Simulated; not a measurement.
Consider the formal exchange of groups at the Si–Si bond: `F[Si](F)([SiH3])Cl` + `NC1=C[SiH2]1` → `NC1=C[SiH]1[SiH3]` + `F[SiH](F)Cl`.

Calculated with an electronic-structure code (gas phase, PBE0-D4/def2-TZVP geometries, no zero-point term in ΔE). CCSD(T)/CBS adds triple-zeta CCSD(T) − MP2 to the extrapolated MP2 energy (def2 sets, frozen cores). Each species was taken in one conformer, which may not be the lowest.

| level | ΔE (kcal/mol) |
| --- | --- |
| SCS-MP2/def2-TZVPP | -3.0 |
| HF/CBS(def2) | -1.9 |

What does CCSD(T)/CBS give? (Estimate.)

Computed: -2.5 kcal/mol. The listed levels differ from it by -0.5, 0.6 kcal/mol.

Largest T1 diagnostic among the species: 0.014.

In def2-TZVPP, CCSD(T) changes the Hartree–Fock value by −1.0 kcal/mol (the triples alone add −0.3 kcal/mol) and MP2 changes it by −1.5 kcal/mol.

CCSD(T)/CBS has its own doubt, a few kJ/mol and more with outer-core shells, so smaller differences from it don't rank the levels.

Wall-clock times of runs on species here: PBE0-D4/def2-TZVP vibrational analysis (3 runs), 52 s to 2 min each. They ran on 2 to 4 threads of Arm Neoverse V1 (where recorded). Some shared hosts; development build.
